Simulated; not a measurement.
Tb, 65 electrons, occupied as [Xe] 4f9 6s2 (the NIST ground configuration). Calculated with a radial shooting solver on a logarithmic mesh with Libxc functionals: Dirac Kohn-Sham, LDA (Slater exchange, Perdew-Wang correlation), spin-unpolarised, spherical densities, finite nucleus; open shells are shared between the two j in proportion to 2j + 1; Fermi nuclear charge, rms radius 5.06 fm.

Normalised radial functions P(r) = r R(r) (large component), r in bohr:

| r | 5p3/2 | 6s1/2 | 4f7/2 |
|---|---|---|---|
| 0.001226 | 0.0009 | 0.0150 | 0.0000 |
| 0.001949 | 0.0022 | 0.0214 | 0.0000 |
| 0.0031 | 0.0053 | 0.0295 | 0.0000 |
| 0.004971 | 0.0124 | 0.0386 | 0.0000 |
| 0.007905 | 0.0277 | 0.0455 | 0.0000 |
| 0.01257 | 0.0583 | 0.0436 | 0.0001 |
| 0.02 | 0.1114 | 0.0231 | 0.0004 |
| 0.0318 | 0.1800 | -0.0213 | 0.0021 |
| 0.05058 | 0.2106 | -0.0679 | 0.0101 |
| 0.08044 | 0.0919 | -0.0523 | 0.0426 |
| 0.129 | -0.1970 | 0.0581 | 0.1522 |
| 0.2051 | -0.2699 | 0.0931 | 0.4115 |
| 0.3262 | 0.2041 | -0.0886 | 0.8026 |
| 0.5188 | 0.4163 | -0.1117 | 1.0537 |
| 0.8251 | -0.3246 | 0.1873 | 0.9236 |
| 1.312 | -0.9007 | 0.1724 | 0.5755 |
| 2.087 | -0.6120 | -0.2771 | 0.2709 |
| 3.346 | -0.1618 | -0.5537 | 0.0989 |
| 5.322 | -0.0147 | -0.3840 | 0.0284 |
| 8.464 | -0.0003 | -0.1052 | 0.0050 |
| 13.46 | 0.0000 | -0.0085 | 0.0004 |

5p3/2: eigenvalue -23.658 eV, 3 radial nodes at r = 0.0950, 0.277, 0.700 bohr, <r> = 1.61 bohr, 90 % of the charge inside 2.38 bohr. 6s1/2: eigenvalue -3.852 eV, 5 radial nodes at r = 0.0261, 0.103, 0.270, 0.627, 1.60 bohr, <r> = 4.11 bohr, 90 % of the charge inside 6.10 bohr. 4f7/2: eigenvalue -2.894 eV, 0 radial nodes, <r> = 0.920 bohr, 90 % of the charge inside 1.62 bohr.

The run behind this took 0.17 s of wall time on one thread (processor not recorded).
